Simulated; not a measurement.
input.yaml

```yaml
crystal:
  lattice:
    - [7.741753, 0.0, 0.0]
    - [0.0, 7.741753, 0.0]
    - [0.0, 0.0, 7.741753]
  atoms:
    - { symbol: "N", position: [0.20789867, 0.66229035, 1.00595465] }
    - { symbol: "N", position: [0.12571675, 0.66425534, 0.88666281] }
    - { symbol: "N", position: [0.22989025, 0.103827, 0.59048617] }
    - { symbol: "N", position: [0.18187361, -0.02162251, 0.63351548] }
    - { symbol: "N", position: [0.70053405, 0.557688, 1.09806479] }
    - { symbol: "N", position: [0.72101051, 0.58009771, 0.96034849] }
    - { symbol: "N", position: [0.97192216, 0.30002803, 0.70796963] }
    - { symbol: "N", position: [0.93469579, 0.43528601, 0.7072369] }
    - { symbol: "N", position: [0.37063577, 0.62177189, 0.567199] }
    - { symbol: "N", position: [0.42839845, 0.70165967, 0.46298179] }
    - { symbol: "N", position: [0.81386289, 0.87389222, 0.562676] }
    - { symbol: "N", position: [0.8002739, 0.81432523, 0.68894464] }
    - { symbol: "N", position: [0.95164729, 0.24039443, 0.16032832] }
    - { symbol: "N", position: [0.99554087, 0.11520727, 0.11362124] }
    - { symbol: "N", position: [0.58034692, 0.18411063, 0.42679297] }
    - { symbol: "N", position: [0.61967543, 0.3081097, 0.48325022] }
basis:
  ecutwfc: 420.0
kpoints:
  mp_grid: { grid: [1, 1, 1] }
hamiltonian:
  xc: lda
scf:
  occupations: { method: fermi_dirac, width: 0.05 }
  lower_state_search: "off"
md:
  timestep: 10
  n_steps: 190
  ensemble: nvt_nose_hoover
  temperature: 300.0
  initial_velocities: maxwell_boltzmann
  seed: 861916
  nose_hoover: { tau: 100.0, chain_length: 3 }
```

Command:

```bash
$ dft run input.yaml --threads 1 --pin off --max-ram 3072MiB --backend cpu --events-out ev --progress --plain --runs-dir out
```

Hardware: 1 thread of Arm Neoverse V1, with other jobs on the host.

Task: Roughly how long does this run take, and how much memory?

Result: 23 min, with a peak of 0.38 GiB, for 191 ionic steps.
